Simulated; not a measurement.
Reactions of CH5BO2Si, SMILES `O=C([SiH3])BO`.

Isolated molecules relaxed with PBE0-D4/def2-TZVP; ΔE leaves out vibrations. CBS: MP2 limit from def2 TZ/QZ plus the TZ coupled-cluster correction, frozen cores. This one scheme is used for every species. Functionals use def2-TZVPP. B3LYP here is the variant with VWN-RPA as its local correlation; programs differ in this. For As outer-core shells are correlated without core-valence functions, which leaves a few kJ/mol of doubt a bond. Scalar relativity is left out up to krypton. Each species was taken in one conformer, which may not be the lowest. Close contacts that the SMILES don't draw, and that count in the energies: Cl···B 2.13 Å in `BC(C)Cl`.

```json
{"reaction": "`O=C([SiH3])BO` + `C#COCC` → `CCOBO` + `C#CC(=O)[SiH3]`", "HF/CBS(def2) (kcal/mol)": "-52.5", "B3LYP-D4 (kcal/mol)": "-50.0", "ωB97X-V (kcal/mol)": "-48.2"}
{"reaction": "`O=C([SiH3])BO` + `BC(C)Cl` → `BC(Cl)BO` + `CC(=O)[SiH3]`", "HF/CBS(def2) (kcal/mol)": "-14.3", "B3LYP-D4 (kcal/mol)": "-10.6", "ωB97X-V (kcal/mol)": "-10.5"}
{"reaction": "`O=C([SiH3])BO` + `C=C[O][AlH][F]` → `O[BH][AlH][F]` + `C=COC(=O)[SiH3]`", "HF/CBS(def2) (kcal/mol)": "34.8", "B3LYP-D4 (kcal/mol)": "32.8", "ωB97X-V (kcal/mol)": "31.5"}
{"reaction": "`O=C([SiH3])BO` + NH₃ → `NC(=O)[SiH3]` + `BO`", "HF/CBS(def2) (kcal/mol)": "-12.5", "B3LYP-D4 (kcal/mol)": "-11.3", "ωB97X-V (kcal/mol)": "-10.9"}
{"reaction": "`O=C([SiH3])BO` + `CC(C)S` → `CC(S)BO` + `CC(=O)[SiH3]`", "HF/CBS(def2) (kcal/mol)": "-6.2", "B3LYP-D4 (kcal/mol)": "-6.8", "ωB97X-V (kcal/mol)": "-6.0"}
{"reaction": "`O=C([SiH3])BO` + `OCN[AsH2]` → `OBNCO` + `O=C([SiH3])[AsH2]`", "HF/CBS(def2) (kcal/mol)": "-31.1", "B3LYP-D4 (kcal/mol)": "-33.7", "ωB97X-V (kcal/mol)": "-30.7"}
```

Task: Give the CCSD(T)/CBS values in the same order. (An estimate is asked.)

Result: Computed: -50.9, -9.4, 34.2, -8.1, -5.7, -31.7 kcal/mol.

Largest T1 diagnostic: 0.016, for `NC(=O)[SiH3]`.

Wall times of runs on species here (4 to 12 atoms): PBE0-D4/def2-TZVPP single point (18 runs), 0.46 to 6 s each on 2 to 4 threads; wB97X-V/def2-TZVPP single point (18 runs), 1.9 to 17 s each on 2 to 4 threads; PBE0-D4/def2-TZVP relaxation (18 runs), 2.4 s to 2 min each on 2 to 4 threads, plus one NVIDIA H100 GPU for one of the runs; PBE0-D4/def2-TZVP vibrational analysis (9 runs), 7.5 s to 4.3 min each on 2 to 4 threads. They ran on various AMD EPYC, Arm Neoverse and Intel Xeon processors (where recorded). Some hosts and some GPUs were shared, and the program was a development build.
